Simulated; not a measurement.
Results of a calculation; reference values are marked as such.
Problem. Coherent X-ray form factor from a spherical all-electron density. Code: a radial shooting solver on a logarithmic mesh with Libxc functionals. Model: scalar-relativistic Kohn-Sham, exchange-only LDA, spin-polarised, spherical densities, point nucleus.

sin(theta)/lambda (1/angstrom)  f0 (electrons)
0.05                                    80.713
0.1                                     79.867
0.15                                    78.500
0.2                                     76.673
0.25                                    74.462
0.3                                     71.956
0.4                                     66.408
0.5                                     60.676
0.6                                     55.229
0.8                                     46.051
1                                       39.181
1.25                                    32.778
1.5                                     27.737
2                                       20.212

The species is in the configuration that NIST lists as its ground one. Which atom or ion scatters so?

Solution. The fermium ion Fm19+, [Hg] 5f1. Extrapolating in s^2 from the first two rows gives f0(0) = 81.0, near the electron count 81; among species with that count, the fall with angle is slower the higher Z, and the table is that of Z = 100; from so few rows the species is fixed only to a neighbour or two.

The calculation behind this took 0.37 s of wall time on one thread (processor not recorded).
